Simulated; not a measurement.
Results of a calculation; reference values are marked as such.
Neutral curium inside a hard spherical wall (all orbitals vanish at R), configuration held at [Rn] 5f7 6d1 7s2 and not refilled when levels cross. Code: a radial shooting solver on a logarithmic mesh with Libxc functionals. Model: scalar-relativistic Kohn-Sham, r2SCAN, spin-polarised, spherical densities, finite nucleus; open shells are filled with parallel spins first (spin-orbit coupling, left out, can overturn this in heavy ions); meta-GGA in the generalised Kohn-Sham scheme; Fermi nuclear charge, rms radius 5.8153 fm. Eigenvalues in eV for spin up, with the zero of energy where the potential of the charges vanishes at infinity; a dash marks a level that is unbound or too diffuse for the functional's potential to be trusted. A positive occupied level is held by the wall or, in an anion where self-interaction has pushed it up, behind a barrier. The pressure on the wall is -dE/dV.

R (bohr)  E (hartree)  kinetic (hartree)    e(6p)   e(5f)   e(7s)   e(6d)  e(7p, empty)  e(7d, empty)  pressure (GPa)
free      -31203.2670          37341.270  -28.045  -8.698  -4.932  -2.519        -1.100             -               0
10        -31203.2651          37341.290  -27.913  -8.564  -4.833  -2.403        -0.802         3.498          0.0459
8         -31203.2522          37341.385  -27.440  -8.081  -4.444  -1.982         0.050         6.331           0.539
6         -31203.1572          37341.893  -25.789  -6.353  -2.584  -0.351         3.616        14.429            7.18
5         -31202.9556          37342.804  -23.921  -4.310   0.527   1.846         9.066        24.439            31.4
3.5       -31201.2804          37350.077  -15.958   4.838  20.191  13.166        38.829        68.539             548
2.5       -31192.6838          37384.160    9.875  30.447  92.026  51.008        130.51        183.00            7590
2         -31173.2396          37453.536   57.401  66.885  214.53  117.20        274.42        348.43           39800

Run times: 8 timed runs behind this needed 0.22 to 0.29 s of wall time each (median 0.23 s), on one thread (processor not recorded).
